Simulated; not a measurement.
Question: The seaborgium ion Sg37+ is in [Xe] 4f14 5d(3/2: 1, 5/2: 0). All-electron calculation, Dirac Kohn-Sham, relativistic LDA (MacDonald-Vosko exchange, VWN5 correlation), spin-unpolarised, spherical densities, finite nucleus; Fermi nuclear charge, rms radius of each element as measured or else 0.836 A^(1/3) + 0.57 fm. Program: a radial shooting solver on a logarithmic mesh with Libxc functionals. Sub-shells are occupied by j as written (lower j first in brackets). One electron is removed from 5p1/2, 5p3/2, 5d3/2, 5s1/2 in turn, with full relaxation. Which removal costs least, and what does each cost?

Answer: 5d3/2 1266.0 eV; 5p3/2 1411.9 eV; 5p1/2 1590.2 eV; 5s1/2 1685.3 eV. The 5d3/2 electron leaves first.

Timing: 5 timed runs behind this took 0.17 to 0.19 s of wall time each (median 0.19 s), on one thread (processor not recorded).
